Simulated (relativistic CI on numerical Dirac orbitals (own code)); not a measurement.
Radial Dirac CI calculation of Cf⁵⁴⁺: levels, rates and radial parameters.

Command:

```sh
python run_levels.py task.json out
```

Input:

```
atom Cf  Z=98  charge=54  electrons=44
nucleus A=251  rms_radius_fm=5.8435
hamiltonian dirac-coulomb  breit=on  qed=on  c_scale=1
orbitals kli  potential=per-configuration
slater_scale 1
correlation none
mixing on
configurations
  [Kr] 4d8
  [Kr] 4d7 4f
  [Ar] 3d10 4s2 4p5 4d9
  [Kr] 4d6 4f2
  [Ar] 3d10 4s2 4p4 4d10
  [Ar] 3d10 4s2 4p5 4d8 4f
  [Ar] 3d10 4s 4p6 4d9
  [Ar] 3d10 4s 4p6 4d8 4f
  [Ar] 3d10 4p6 4d10
  [Ar] 3d10 4s2 4p5 4d7 4f2
  [Ar] 3d10 4s2 4p4 4d9 4f
  [Kr] 4d7 5s
  [Ar] 3d10 4s 4p5 4d10
  [Ar] 3d10 4p6 4d8 4f2
  [Kr] 4d6 4f 5p
  [Kr] 4d7 5p
  [Ar] 3d10 4s 4p6 4d7 4f2
  [Ar] 3d10 4s 4p5 4d9 4f
  [Kr] 4d7 5d
  [Ar] 3d10 4s2 4p4 4d9 5s
  [Ar] 3d10 4s2 4p5 4d8 5s
  [Kr] 4d6 5s2
  [Kr] 4d7 5f
  [Ar] 3d10 4s2 4p4 4d9 5p
  [Ar] 3d10 4p6 4d9 4f
  [Kr] 4d7 5g
end
```

Hardware: one thread of Intel Xeon Platinum 8259CL, on a shared host. Rates were computed among at most 60 levels.

**Question.** How large is the problem, and how long does it take?

**Answer.** 15994 determinants at the lowest M give 15994 levels; 185 SCF iterations in all; about 98 s of CPU and 0.93 GiB at the peak.
